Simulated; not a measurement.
The numbers below are computed, except where a source is named.
All-electron atom: Db in [Rn] 5f14 6d3 7s2.

Level of theory: scalar-relativistic Kohn-Sham, r2SCAN, spin-unpolarised, spherical densities, finite nucleus; meta-GGA in the generalised Kohn-Sham scheme; Fermi nuclear charge, rms radius 5.96 fm (estimated from 0.836 A^(1/3) + 0.57 fm) (a radial shooting solver on a logarithmic mesh with Libxc functionals).

Energy parts (hartree):
total: -39453.1056
kinetic: 49661.7873
electron-nucleus: -102864.3220
Hartree: 14352.6334
exchange-correlation: -603.2042

Orbitals (lengths in bohr, moments of r in powers of bohr; r(max) is where P^2 peaks):
| orbital | occ. | eigenvalue (hartree) | <r^2> | <r> | r(max) |
|---|---|---|---|---|---|
| 1s | 2 | -5945.866 | 0.0001756 | 0.01105 | 0.006211 |
| 2s | 2 | -1175.011 | 0.002574 | 0.04633 | 0.03878 |
| 2p | 6 | -920.7840 | 0.002515 | 0.04520 | 0.03475 |
| 3s | 2 | -309.5098 | 0.01659 | 0.1202 | 0.1111 |
| 3p | 6 | -240.7654 | 0.01900 | 0.1278 | 0.1175 |
| 3d | 10 | -192.9849 | 0.01608 | 0.1173 | 0.09694 |
| 4s | 2 | -85.21787 | 0.07460 | 0.2571 | 0.2463 |
| 4p | 6 | -62.85208 | 0.09102 | 0.2832 | 0.2700 |
| 4d | 10 | -44.55367 | 0.09830 | 0.2925 | 0.2725 |
| 4f | 14 | -26.68867 | 0.09110 | 0.2806 | 0.2319 |
| 5s | 2 | -20.46270 | 0.2990 | 0.5173 | 0.4975 |
| 5p | 6 | -13.23164 | 0.3911 | 0.5904 | 0.5610 |
| 5d | 10 | -6.79144 | 0.5170 | 0.6751 | 0.6209 |
| 6s | 2 | -3.13934 | 1.387 | 1.114 | 1.025 |
| 6p | 6 | -1.39522 | 2.255 | 1.414 | 1.249 |
| 5f | 14 | -0.88332 | 0.9639 | 0.8978 | 0.7203 |
| 7s | 2 | -0.24038 | 11.16 | 3.138 | 2.660 |
| 6d | 3 | -0.10586 | 7.878 | 2.541 | 1.818 |

The highest occupied level is 6d at -2.880 eV. For comparison, the ionisation energy in NIST's Atomic Spectra Database is 6.8 eV (theoretical). In exact Kohn-Sham theory the highest level is minus the ionisation energy, but local and semilocal functionals leave it too shallow, through self-interaction and a potential that decays too fast; potentials with the right tail come closer. The density falls to 0.001 e/bohr^3 at r = 4.91 bohr. The electron density at the nucleus is 2.136e+07 e/bohr^3 (large components only). Summed over all electrons, <r^2> = 87.15 bohr^2, which gives a Langevin (diamagnetic) susceptibility term of -69 x 10^-6 cm^3/mol.

Beside tabulated values, note that spin-unpolarised runs miss the spin-polarisation part of the exchange energy of open shells, and scalar-relativistic runs lack spin-orbit coupling.

The calculation behind this took 0.18 s (wall time) on one thread (processor not recorded).
